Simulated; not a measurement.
Species: Al. Configuration: [Ne] 3s2 4s1 (not the ground configuration). Calculated with a radial shooting solver on a logarithmic mesh with Libxc functionals: scalar-relativistic Kohn-Sham, B86b exchange with PBE correlation, spin-polarised, spherical densities, point nucleus; open shells are filled with parallel spins first.

Unscreened Slater integrals over Kohn-Sham orbitals (hartree). They are taken over the spin-up orbitals. Empty in this configuration: 3p.

\begin{tabular}{lr}
integral & value \\ \hline
F0(4s,4s) & 0.12213 \\
F0(4s,3s) & 0.15453 \\
G0(4s,3s) & 0.0074181 \\
F0(4s,2p) & 0.16504 \\
G1(4s,2p) & 0.0029821 \\
F0(4s,2s) & 0.16485 \\
G0(4s,2s) & 0.0023348 \\
F0(4s,3p) & 0.15084 \\
G1(4s,3p) & 0.015828 \\
F0(3s,3s) & 0.37710 \\
F0(3s,2p) & 0.50207 \\
G1(3s,2p) & 0.032691 \\
F0(3s,2s) & 0.50015 \\
G0(3s,2s) & 0.025737 \\
F0(3s,3p) & 0.32984 \\
G1(3s,3p) & 0.21019 \\
F0(2p,2p) & 1.5306 \\
F2(2p,2p) & 0.69682 \\
F0(2p,2s) & 1.4814 \\
G1(2p,2s) & 0.88730 \\
F0(2p,3p) & 0.40842 \\
F2(2p,3p) & 0.054878 \\
G0(2p,3p) & 0.022366 \\
G2(2p,3p) & 0.021111 \\
F0(2s,2s) & 1.4514 \\
F0(2s,3p) & 0.40627 \\
G1(2s,3p) & 0.017665 \\
F0(3p,3p) & 0.29635 \\
F2(3p,3p) & 0.14820 \\
\end{tabular}

Time and hardware: the run behind this took 0.25 s on one thread (processor not recorded).
